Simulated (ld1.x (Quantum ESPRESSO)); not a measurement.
## Varying the PAW potential for Np

Base potential:

| Quantity | Value |
| --- | --- |
| Element | neptunium |
| Generator | ld1.x (Quantum ESPRESSO) 7.5 |
| Type | PAW |
| Functional | PBE |
| Relativity | scalar-relativistic |
| Frozen core | [Xe] 4f14 |
| Valence charge | 25 |
| Reference configuration | 5d10 5f5 6s2 6p6 6d0 7s2 7p0 |
| Partial waves | 6s (bound): rcut 1.85, rcutus 2.10 bohr; 7s (bound): rcut 1.85, rcutus 2.10 bohr; 6p (bound): rcut 3.00, rcutus 3.40 bohr; 7p (bound, empty): rcut 3.00, rcutus 3.40 bohr; 5d (bound): rcut 1.15, rcutus 1.25 bohr; 6d (bound, empty): rcut 1.15, rcutus 1.25 bohr; 5f (bound): rcut 0.95, rcutus 1.35 bohr; 5f channel at 1.5 Ry: rcut 0.95, rcutus 1.35 bohr |
| Local potential | all-electron potential smoothed inside 1.20 bohr (lloc = -2) |
| Core correction | Bessel-smoothed model core inside 1.15 bohr |
| Augmentation charge | PSQ, radius 0.85 bohr |

All-electron outer shells of the reference configuration (PBE, scalar-relativistic, ld1.x):

```json
{"shell": "5s", "level (eV)": "-321.78", "outermost node (bohr)": "0.37", "outermost maximum (bohr)": "0.62"}
{"shell": "5p", "level (eV)": "-213.22", "outermost node (bohr)": "0.40", "outermost maximum (bohr)": "0.69"}
{"shell": "5d", "level (eV)": "-100.71", "outermost node (bohr)": "0.42", "outermost maximum (bohr)": "0.78"}
{"shell": "6s", "level (eV)": "-47.19", "outermost node (bohr)": "0.76", "outermost maximum (bohr)": "1.32"}
{"shell": "6p", "level (eV)": "-21.87", "outermost node (bohr)": "0.87", "outermost maximum (bohr)": "1.60"}
{"shell": "7s", "level (eV)": "-3.83", "outermost node (bohr)": "1.73", "outermost maximum (bohr)": "3.55"}
{"shell": "6d", "level (eV)": "-1.46", "outermost node (bohr)": "1.05", "outermost maximum (bohr)": "2.50"}
{"shell": "5f", "level (eV)": "-1.40", "outermost node (bohr)": "0.43", "outermost maximum (bohr)": "1.03"}
{"shell": "7p", "level (eV)": "-0.99", "outermost node (bohr)": "2.22", "outermost maximum (bohr)": "5.17"}
```

Cutoffs, loose and tight: the cutoffs (Ry, on a coarse ladder) from which the occupation-weighted sum of valence levels, in a spherical-Bessel basis at the reference potential, stays within 10 and 1 mRy of its value at 400 Ry. They do not see the model core or the augmentation charge, which bear on the density cutoff. Test errors are all-electron minus pseudo excitation energies from the reference, over the configurations 5d10 5f4 6s2 6p6 6d1 7s2 7p0; 5d10 5f4 6s2 6p6 6d1 7s1 7p0; 5d10 5f4 6s2 6p6 6d1 7s0 7p0; 5d10 5f4 6s2 6p6 6d1 7s0 7p2; 5d10 5f4 6s2 6p6 6d0 7s2 7p0; 5d10 5f4 6s2 6p6 6d1 7s1 7p1; 5d10 5f4 6s2 6p6 6d1.5 7s1.5 7p0. A dash means not determined; rows that change the core or the reference have their own tests. The largest error is taken over the tests solved by every variant that gives reliable tests at all: 5d10 5f4 6s2 6p6 6d1 7s0 7p0; 5d10 5f4 6s2 6p6 6d1 7s1 7p0; 5d10 5f4 6s2 6p6 6d1 7s2 7p0.

A true bound ghost makes a file unfit for plane-wave use even where its test errors are small: the radial tests pick states by their node count and pass the ghost by.

Cutoffs are not given where the Bessel-basis levels miss the radial ones by over 6 mRy, ghosts where they miss by over 20 mRy; a channel whose overlap is not positive is not tested.

A file whose overlap is not positive is unfit for use, and its test errors describe a broken file.

```csv
change,outcome,bound ghosts,largest test error (meV)
base,"generated, overlap not positive","s (p not tested, overlap not positive)",-259
"waves 5f (bound): rcut 0.78, rcutus 0.82 bohr; 5f channel at 1.5 Ry: rcut 0.78, rcutus 0.82 bohr","generated, overlap not positive","s (p not tested, overlap not positive)",-259
"all radii but the core radius scaled by about 0.84 (s 1.76, p 2.86, d 1.04, f 1.14 bohr, rcut 1.56/2.52/0.96/0.80); local potential all-electron potential smoothed inside 1.00 bohr (lloc = -2); augmentation PSQ, radius 0.72 bohr",failed: find_q: too many iterations,–,–
"waves 6s (bound): rcut 1.70, rcutus 1.80 bohr; 7s (bound): rcut 1.70, rcutus 1.80 bohr","generated, overlap not positive","s (p not tested, overlap not positive)",-263
"wave 5f channel at 1.5 Ry: rcut 0.95, rcutus 1.35 bohr becomes 5f channel at 0.61 Ry: rcut 0.95, rcutus 1.35 bohr","generated, overlap not positive","s (p not tested, overlap not positive)",-259
```

Q: What comes out with this change to the base: type TM; waves now 6s (bound): rc 2.10 bohr; 6p (bound): rc 3.40 bohr; 5d (bound): rc 1.25 bohr; 5f (bound): rc 1.35 bohr; local potential the f channel?

A: outcome: failed: the pseudo-atom did not reach self-consistency.

Q: What comes out with this change to the base: reference 5d10 5f4 6s2 6p6 6d1 7s1.75 7p0.25?

A: outcome: generated, overlap not positive; bound ghosts: s (p not tested, overlap not positive); largest test error (meV): +45 over the solved tests; test run stopped at test 4 of 7 (negative rho). A file whose overlap is not positive is unfit for use, and its test errors describe a broken file.

Time and hardware: 7 timed runs behind this (2 unconverged or failed) lasted 0.4 to 4.7 s of wall time each (median 3.5 s), on one thread (processor not recorded).
